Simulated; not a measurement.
Reactions of C₂HClF₂Ge, SMILES `C#[C][Ge]([F])([F])[Cl]`.

Isolated molecules relaxed with PBE0-D4/def2-TZVP; ΔE leaves out vibrations. CCSD(T)/CBS adds triple-zeta CCSD(T) − MP2 to the extrapolated MP2 energy (def2 sets, frozen cores). This one scheme is used for every species. DFT in def2-TZVPP. For Ge outer-core shells are correlated without core-valence functions, which leaves a few kJ/mol of doubt a bond. Scalar relativity is left out up to krypton. Each species was taken in one conformer, which may not be the lowest.

```
                                                               reaction  PBE-D4 (kJ/mol)  r2SCAN-D4 (kJ/mol)  MP2/CBS(def2) (kJ/mol)
`C#[C][Ge]([F])([F])[Cl]` + NH₃ → `[NH2][Ge]([F])([F])[Cl]` + acetylene               -7                 -10                      -8
 `C#[C][Ge]([F])([F])[Cl]` + HCl → `[F][Ge]([F])([Cl])[Cl]` + acetylene              -51                 -53                     -46
     `C#[C][Ge]([F])([F])[Cl]` + `OCF` → `C#COCF` + `[F][GeH]([F])[Cl]`              102                 109                     131
     `C#[C][Ge]([F])([F])[Cl]` + `NCN` → `C#CNCN` + `[F][GeH]([F])[Cl]`               36                  44                      62
```

Question: Give the CCSD(T)/CBS values in the same order. (Best estimate.)

Answer: the program gave: -10, -46, 126, 62 kJ/mol.

Largest T1 diagnostic: 0.013, for `C#C`.

Wall-clock times of runs on species here (2 to 11 atoms): PBE-D4/def2-TZVPP single point (11 runs), 0.25 to 2.3 s each; PBE0-D4/def2-TZVP vibrational analysis (10 runs), 1.5 s to 2.2 min each. They ran on 2 to 4 threads of various AMD EPYC, Arm Neoverse and Intel Xeon processors (where recorded). Some hosts were shared with other jobs. The program was a development build.
